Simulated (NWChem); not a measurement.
Molecule: AlNH$_{6}$; SMILES of its parts N.[AlH3]

```xyz
8

Al     0.0000     0.0000    -0.8114
H      1.1220     1.1220    -1.0686
H      0.4107    -1.5326    -1.0686
H     -1.5326     0.4107    -1.0686
N      0.0000     0.0000     1.2628
H     -0.6716    -0.6716     1.6380
H     -0.2458     0.9174     1.6380
H      0.9174    -0.2458     1.6380
```
Atoms are numbered in this order, from 1.

Program: NWChem. Geometry: optimised at PBE0/def2-SVP.

Problem. Taking Hartree-Fock/aug-cc-pVTZ as the yardstick, which of these has the fewest basis functions while keeping “dipole (D)” within 0.1 D of it: Hartree-Fock/cc-pVTZ; Hartree-Fock/cc-pVDZ; Hartree-Fock/aug-cc-pVDZ?

Solution. Hartree-Fock/aug-cc-pVDZ.
| level | basis functions | dipole (D) | relative time (rough) |
|---|---|---|---|
| Hartree-Fock/cc-pVDZ | 62 | 5.66 | 1 |
| Hartree-Fock/aug-cc-pVDZ | 104 | 5.50 | 2 |
| Hartree-Fock/cc-pVTZ | 148 | 5.59 | 4 |
| Hartree-Fock/aug-cc-pVTZ | 234 | 5.52 | 7 |

The yardstick is one finite set, not the basis-set limit.
